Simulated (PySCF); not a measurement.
**Bond length, frequency and bond energy of SbAt by level of theory**

State: ³Σ⁻ (triplet), unpaired electrons π ↑↑. Set-up: PySCF, scalar-relativistic core potentials, basis sets Sb def2-SVP with ECP28, At def2-SVP with ECP60. De refers to Sb + At in their high-spin ground configurations, without counterpoise correction. The functionals are run spin-unrestricted. A positive dipole means Sb(−)At(+).

```tsv
Level	Re (Å)	ωe (cm⁻¹)	De (eV)	μ (D)
UHF	2.839	170	0.75	-2.02
UHF-MP2	2.826	180	1.61	n/a
UHF-SCS-MP2	2.837	179	1.53	n/a
UHF-CCSD	2.846	169	1.50	n/a
UHF-CCSD(T)	2.848	169	1.59	n/a
PBE	2.815	175	2.35	-0.92
TPSS	2.812	175	2.29	-0.99
r²SCAN	2.801	179	2.16	-1.08
M06-L	2.839	170	2.45	-0.87
TPSSh	2.803	178	2.21	-1.09
PBE0	2.793	181	2.13	-1.19
LC-ωPBE	2.765	190	1.79	-1.40
```

Q: Which functional lies closest to UHF-CCSD(T) in De, which farthest, and by how much do they differ from it?

A: Closest is LC-ωPBE (-8.3 pm in Re, +12.4 % in ωe, +0.20 eV in De against UHF-CCSD(T) in the same basis), farthest M06-L (-0.9 pm in Re, +0.6 % in ωe, +0.86 eV in De). CCSD(T) converges more slowly with the basis than the functionals do and binds too weakly in this one, so the order can change at the basis-set limit.

Q: What does a quarter of exact exchange do here, going from PBE to PBE0?

A: PBE0 less PBE: -2.2 pm in Re, +3.4 % in ωe, -0.22 eV in De. Exact exchange removes part of the self-interaction that spreads semilocal densities, and in most molecules shortens and stiffens the bond and lowers De.

Q: What does the step from GGA to meta-GGA do here, going from PBE to r²SCAN?

A: r²SCAN less PBE: -1.4 pm in Re, +2.3 % in ωe, -0.19 eV in De. 

Correlated steps freeze 8 core orbitals. Correlated levels converge slowly with the basis: in double zeta they bind strong bonds too weakly, by up to about 1 eV, and carry superposition errors of some tenths. Spin–orbit coupling is left out, which matters for elements this heavy, above all for dissociation energies. The state is the lowest determinant that a PBE0 search found; another state may lie lower at other levels.

The whole job (state search and all levels along the bond) took about 1.6 min on 1 thread of Intel Xeon 6975P-C (shared host), peak memory 0.6 GiB.
